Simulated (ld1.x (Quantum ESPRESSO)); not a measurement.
## Building the TM semilocal potential for Zn (LDA (PZ), scalar-relativistic).

```json
{"Element": "Zn (Z = 30)", "Generator": "ld1.x (Quantum ESPRESSO) 7.5", "Type": "norm-conserving Troullier–Martins (semilocal form)", "Functional": "LDA (PZ)", "Relativity": "scalar-relativistic", "Frozen core": "[Ne]", "Valence charge": "20", "Reference configuration": "3s2 3p6 3d10 4s2 4p0", "Partial waves": "3s (bound): rc 0.80 bohr; 3d (bound): rc 0.72 bohr; 3p (bound): rc 0.95 bohr", "Local potential": "the p channel", "Core correction": "a·sin(br)/r model core, default radius (core density twice the valence density)"}
```

Occupied shells without a wave of their own: 4s. They enter only through the test configuration that unscreens the potential, and ld1.x also counts them in the model core charge.

All-electron outer shells of the reference configuration (LDA (PZ), scalar-relativistic, ld1.x):

```tsv
shell	level (eV)	outermost node (bohr)	outermost maximum (bohr)
2s	-1156.18	0.07	0.19
2p	-1003.46	–	0.15
3s	-128.62	0.28	0.59
3p	-83.26	0.25	0.59
3d	-10.42	–	0.56
4s	-6.23	0.85	2.09
4p	-1.23	0.92	3.04
```

Calculated quality:

| Quantity | Value |
| --- | --- |
| Cutoffs needed | over 300 Ry and over 300 Ry (the cutoffs (Ry, on a coarse ladder) from which the occupation-weighted sum of valence levels, in a spherical-Bessel basis at the reference potential, stays within 10 and 1 mRy of its value at 400 Ry) |
| Ghost test | no extra level below or beside the all-electron valence levels (s, d, p tested); the semilocal form is local in each channel, so this says nothing of the separable form that plane-wave codes build from it (spherical-Bessel basis up to 400 Ry, 20 bohr box) |
| Largest excitation error | -2463 meV (all-electron minus pseudo) for 3s2 3p6 3d8 4s0 4p0, out of 7 test configurations |

ld1.x takes every shell without a wave as core, so the model core holds the 4s electrons as well and exchange and correlation see them twice. This cancels in the reference configuration, but the file is broken for other ones, and its errors say nothing about a proper core correction.

Generation and tests took about 2 s on one core of a shared server CPU.
